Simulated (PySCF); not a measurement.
An unknown shows these calculated signals:

$^{1}$H NMR (400 MHz, computed): δ 4.98 (br s, 1H), 0.97 (t, J = 9.3 Hz, 3H), 0.70 (q, J = 9.3 Hz, 2H), 0.34 (s, 3H).

$^{13}$C{$^{1}$H} NMR (computed): δ 15.3 (CH2), 11.1 (CH3), 5.8 (CH3).

Single conformer, gas phase, rapidly exchanging positions averaged, relativity neglected. B3LYP/pcJ-1 coupling constants (spin–dipole term only in couplings to heteroatoms); shieldings: GIAO PBE0/pcSseg-1; PBE0-D3(BJ)/def2-SVP geometry; PySCF 2.14.

Scale: $^{1}$H and $^{13}$C against TMS (reference shieldings calculated alike).

Which of these does the molecule contain: an OH group, a three-membered ring, a CH3CH2 unit, an amide, a nitrile?

Answers


- An OH group: yes (δH 4.98 (br s)).
- A three-membered ring: no.
- A CH3CH2 unit: yes (δC 11.1, 15.3; δH 0.97 (t), 0.70 (q)).
- An amide: no.
- A nitrile: no.

The data belong to `OB(CC)C`, C3H9BO; they needn't prove each group on their own.

Carbon signals by region: 3 below 50 ppm.

OH/NH shifts are gas-phase values; hydrogen bonding in solution moves them, usually downfield. A carbon bonded to boron is broadened by the quadrupolar boron nucleus and is often missing from a measured spectrum. Splittings below 1 Hz are ignored in the labels, and close J values are merged. Unscaled 3J(H,H) at this level run about 10 % above measured values. Shifts are as computed. Against solution values, carbons near 30 ppm lie about +2 ppm off and those near 130 ppm about +5 ppm. Of 1313 compounds with measured shifts, 239 miss one by over three times the rms of a fit or turn the order of signals round; such compounds aren't used in these exercises.

Wall-clock times with 14 atoms in the input: PBE0/pcSseg-1 NMR shielding, 11 s; B3LYP/pcJ-1 indirect spin-spin coupling, 21 s. They ran on one thread of Arm Neoverse V2. Each time covers all that its run computed. The hosts were shared with other jobs.
